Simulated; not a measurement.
```yaml
crystal:
  periodic: [false, false, false]
  atoms:
    - {symbol: Si, position_ang: [1.148253, -1.936156, -0.177298]}
    - {symbol: N, position_ang: [1.326860, 0.010619, 0.161810]}
    - {symbol: Al, position_ang: [-0.065360, 0.896806, 0.247679]}
    - {symbol: O, position_ang: [-1.761068, 0.735064, -0.327034]}
    - {symbol: C, position_ang: [-1.445922, 2.146938, -0.086383]}
    - {symbol: Cl, position_ang: [-2.146688, 2.454854, 1.560681]}
    - {symbol: H, position_ang: [-0.160826, -2.115515, -0.351466]}
    - {symbol: H, position_ang: [1.873465, -2.035997, -1.197433]}
    - {symbol: H, position_ang: [1.620387, -2.632197, 0.913774]}
    - {symbol: H, position_ang: [1.988721, 0.177822, 0.344572]}
    - {symbol: H, position_ang: [-1.824412, 2.840450, -0.754838]}
basis:
  gaussian: {orbitals: def2-TZVPD, fitting: {mean_field: cc-pVTZ-jkfit}}
total_charge: 3
magnetization: {spin_polarized: true, initial_magnetization: 1}
hamiltonian: {xc: {name: revPBE}, dispersion: d3bj}
accuracy: high
scf: {lower_state_search: off}
output: {forces: true}
```

```sh
$ dft run in.yaml --threads 4 --pin off --events-out ev --progress --plain --max-ram 10444MiB
```

Shortened log:

```
Functional definition: revPBE
750 factors; integrals over basis functions are off by at most 7.0e-1 eV
mean field evaluation 1: about -31509.9550 eV, gradient 1.4e2 eV
mean field evaluation 2: about -30508.0906 eV, gradient 3.1e2 eV
mean field evaluation 4: about -30728.3648 eV, gradient 2.8e2 eV
mean field evaluation 8: about -31600.4132 eV, gradient 3.3e0 eV
mean field evaluation 16: about -31600.9465 eV, gradient 1.6e-2 eV
mean field -31600.94652884 eV, -1161.3133650441 hartree, gradient 2.3e-8 eV, S^2 1.144219; 0 other end points of the search recorded, 0 dependent functions left out
reference -31600.94653808 eV, -1161.3133653837 hartree; 34, 33 occupied and 257, 258 virtual orbitals, 750 factors
Total energy: -31601.58053501 eV, -1161.3366643409 hartree
Atom 0 at     1.148253    -1.936156    -0.177298 Å, force    -1.856927     2.935055     3.546791 eV/Å
Atom 1 at     1.326860     0.010619     0.161810 Å, force   -35.017552   -13.520972   -10.195855 eV/Å
Atom 2 at    -0.065360     0.896806     0.247679 Å, force    -1.247661    -0.445384     0.514950 eV/Å
Atom 3 at    -1.761068     0.735064    -0.327034 Å, force     2.463398     3.102904    -0.175928 eV/Å
Atom 4 at    -1.445922     2.146938    -0.086383 Å, force    -6.659608    -2.910836     2.973813 eV/Å
Atom 5 at    -2.146688     2.454854     1.560681 Å, force     1.274059     0.705448    -0.888886 eV/Å
Atom 6 at    -0.160826    -2.115515    -0.351466 Å, force    -4.004042    -0.213893    -0.482937 eV/Å
Atom 7 at     1.873465    -2.035997    -1.197433 Å, force     4.712385    -0.483540    -6.089133 eV/Å
Atom 8 at     1.620387    -2.632197     0.913774 Å, force     1.510660    -1.386501     2.881578 eV/Å
Atom 9 at     1.988721     0.177822     0.344572 Å, force    38.805316     9.787649    10.303012 eV/Å
Atom 10 at    -1.824412     2.840450    -0.754838 Å, force     0.019973     2.430071    -2.387404 eV/Å
Dipole moment:     0.805574    -0.145975    -0.040986 e Å
Checks for a lower state left out: stability, starts, cluster_reference, orbital_swaps, neighbouring_geometries, increment
```

Problem. What is wrong with this run?

Solution. The charge is far from anything that the molecule holds. The calculation finished and met its thresholds. The result belongs to that input, not to the molecule as meant.
